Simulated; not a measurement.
Molecule: 3-methoxyprop-1-en-2-ylsilane, C$_{4}$H$_{10}$OSi (charge 0, singlet). 
Geometry from a B3LYP-D3(BJ)/def2-TZVP optimisation:
```
C
H 1 1.1023
H 1 1.1023 2 106.19
O 1 1.4082 2 109.96 3 118.92
C 4 1.4103 1 112.79 2 -58.29
H 5 1.0887 4 107.31 1 -180.00
H 5 1.0976 6 109.06 4 -120.84
H 5 1.0976 6 109.06 7 -118.33
C 1 1.5021 2 109.38 3 -117.93
C 9 1.3328 1 122.00 2 -122.04
H 10 1.0831 9 121.41 1 0.00
H 10 1.0831 11 117.14 9 180.00
Si 9 1.8704 10 120.46 11 -180.00
H 13 1.4798 9 109.08 10 0.00
H 13 1.4846 14 109.53 12 -121.35
H 13 1.4846 14 109.53 15 -117.31
```

Quantity: vertical ionisation energy (to the doublet state of charge +1; each state is the SCF solution reached for its spin), in eV. Correlated levels leave the core frozen unless marked. UHF or UKS for open shells. No spin-orbit coupling. No relativistic terms. 

| level | program | vertical ionisation energy (eV) |
|---|---|---|
| HF/aug-cc-pV(D+d)Z | unnamed code | 8.28 |
| HF/aug-cc-pV(T+d)Z | unnamed code | 8.28 |
| SVWN5/def2-TZVPD | unnamed code | 9.09 |
| PBE/def2-TZVPD | unnamed code | 8.94 |
| BHLYP/def2-TZVPD | unnamed code | 9.37 |
| CAM-B3LYP/def2-TZVPD | unnamed code | 9.52 |
| wB97M-V/def2-TZVPD | unnamed code | 9.57 |
| wB97X-V/def2-TZVPD | unnamed code | 9.58 |
| B2PLYP/def2-TZVPD | unnamed code | 9.62 |
| MP2/aug-cc-pV(D+d)Z | unnamed code | 9.93 |
| RI-MP2/aug-cc-pV(T+d)Z | unnamed code | 10.04 |
| SCS-MP2/aug-cc-pV(D+d)Z | unnamed code | 9.85 |
| CCSD/aug-cc-pV(D+d)Z | unnamed code | 9.63 |
| CCSD(T)/aug-cc-pV(D+d)Z | unnamed code | 9.73 |
